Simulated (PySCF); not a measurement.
Input for PySCF:
```python
from pyscf import gto, scf

mol = gto.M(
    atom='''
B    -0.000000   -0.000000   -1.299651
Cl    0.000000    0.000000    0.382250
''',
    basis='aug-cc-pvdz',
    charge=0,
    spin=2,
    verbose=5,
)

mf = scf.UHF(mol)
mf.kernel()
```

**Question.** Predict the number of basis functions from PySCF with HF/aug-cc-pVDZ.

**Answer.** 50

**Question.** Estimate the HOMO energy that HF/aug-cc-pVDZ returns for this input.

**Answer.** -8.30 eV

**Question.** Estimate the <S^2> that HF/aug-cc-pVDZ returns for this input.

**Answer.** 2.008

**Question.** What nuclear repulsion energy does HF/aug-cc-pVDZ give?

**Answer.** 26.7436 Eh

**Question.** Predict the total energy from HF/aug-cc-pVDZ.

**Answer.** -484.083486 Ha

These values belong to the triplet set by `spin=2`, an excited state of BCl, whose ground state is a singlet. The SCF solution isn't shown to be the lowest triplet.
